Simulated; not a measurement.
Reactions of CH5BSeSi, SMILES `BC1[SiH2][Se]1`.

Computed with an electronic-structure code on PBE0-D4/def2-TZVP structures; ΔE is electronic, products minus reactants. CCSD(T)/CBS is the MP2 limit (def2-TZVPP, def2-QZVPP) plus CCSD(T) − MP2 in def2-TZVPP, frozen cores. This one scheme is used for every species. For Ge, Se outer-core shells are correlated without core-valence functions, which leaves a few kJ/mol of doubt a bond. Scalar relativity is left out up to krypton. Each species was taken in one conformer, which may not be the lowest. Close contacts that the SMILES don't draw, and that count in the energies: Se···Si 2.81 Å in `B1[SiH2]C[Se]1`.

(1) Order these by ΔE at CCSD(T)/CBS, lowest first. (Estimate.)
A. `BC1[SiH2][Se]1` + `C[SiH](F)CO` → `B[SiH](C)CO` + `FC1[SiH2][Se]1`
B. `BC1[SiH2][Se]1` → `B1[SiH2]C[Se]1`
C. `BC1[SiH2][Se]1` + `[OH][GeH2][F]` → `[BH2][GeH2][OH]` + `FC1[SiH2][Se]1`
D. `BC1[SiH2][Se]1` + `N=CCl` → `B/N=C\Cl` + `C1[SiH2][Se]1`
E. `BC1[SiH2][Se]1` + `CC(N)F` → `BNC(C)F` + `C1[SiH2][Se]1`
F. `BC1[SiH2][Se]1` + H₂ → `C1[SiH2][Se]1` + BH₃

Largest T1 diagnostic: 0.015, for `B1[SiH2]C[Se]1`.

Answers

(1) E (-98.0 kJ/mol), D (-75.3 kJ/mol), B (-28.6 kJ/mol), F (+28.4 kJ/mol), C (+234.2 kJ/mol), A (+318.5 kJ/mol).

Wall times of runs on species here (2 to 14 atoms): PBE0-D4/def2-TZVPP single point (14 runs), 0.05 to 3.8 s each; PBE0-D4/def2-TZVP vibrational analysis (11 runs), 0.15 s to 2.6 min each. They ran on 2 to 4 threads of various AMD EPYC, Arm Neoverse and Intel Xeon processors (where recorded). Some hosts were shared, and the program was a development build.
